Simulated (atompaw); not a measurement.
## Plane-wave convergence, PAW (atompaw) potential for praseodymium (Pr)

atompaw 4.2.0.5 input, output lines left out:

```
Pr 59
GGA-PBE scalarrelativistic loggrid 2001 logderivrange -6 5 276
6 6 5 4 0 0
6 0 0.5
6 1 0
5 2 0
4 3 3
0 0 0
c
c
c
c
v
v
c
c
c
v
v
c
c
v
v
3
2.85 2.75 2.75 2.65
n
n
y
1.25
n
y
1.05
n
custom rrkj vanderbiltortho sinc
bessel
2.50
2.35
2.85
2.35
2.85
2.85
1.15
1.15
```

The pseudo-atom Hamiltonian at the reference potential is diagonalised in spherical Bessel functions j_l(qr) that vanish at 20 bohr, with q² up to the cutoff. All-electron valence levels (Ry): 5s -3.5435, 6s -0.7796, 5p -2.2508, 6p -0.5432, 5d -0.7597, 4f -0.7584.

Problem. How do the lowest levels (Ry) of each channel move with the cutoff, and are there ghosts?

Solution.

| cutoff (Ry) | s #1 | s #2 | s #3 | p #1 | p #2 | p #3 | d #1 | f #1 | f #2 | Σ f·Δε (mRy) |
| --- | --- | --- | --- | --- | --- | --- | --- | --- | --- | --- |
| 8 | -3.5420 | -0.7683 | -0.3052 | -2.2461 | -0.5282 | -0.2216 | -0.7524 | -0.2020 | -0.0866 | 1706.0 |
| 15 | -3.5434 | -0.7789 | -0.3089 | -2.2506 | -0.5414 | -0.2272 | -0.7595 | -0.2046 | -0.0895 | 1663.1 |
| 30 | -3.5435 | -0.7796 | -0.3091 | -2.2508 | -0.5432 | -0.2280 | -0.7597 | -0.2087 | -0.0945 | 1649.2 |
| 45 | -3.5435 | -0.7796 | -0.3091 | -2.2508 | -0.5432 | -0.2280 | -0.7597 | -0.2324 | -0.1247 | 1578.2 |
| 60 | -3.5435 | -0.7796 | -0.3091 | -2.2508 | -0.5432 | -0.2280 | -0.7597 | -0.4696 | -0.1850 | 866.7 |
| 90 | -3.5435 | -0.7796 | -0.3091 | -2.2508 | -0.5432 | -0.2280 | -0.7597 | -0.7472 | -0.1930 | 33.7 |
| 140 | -3.5435 | -0.7796 | -0.3091 | -2.2508 | -0.5432 | -0.2280 | -0.7597 | -0.7574 | -0.1931 | 3.2 |
| 200 | -3.5435 | -0.7796 | -0.3091 | -2.2508 | -0.5432 | -0.2280 | -0.7597 | -0.7583 | -0.1931 | 0.5 |
| 400 | -3.5435 | -0.7796 | -0.3091 | -2.2508 | -0.5432 | -0.2280 | -0.7597 | -0.7585 | -0.1931 | 0.0 |

Result: no extra level below or beside the all-electron valence levels (s, p, d, f tested); 10 mRy is reached at 100 Ry and 1 mRy at 160 Ry.

Timing: the atompaw run behind this took 11 s (wall time) on one thread (processor not recorded).
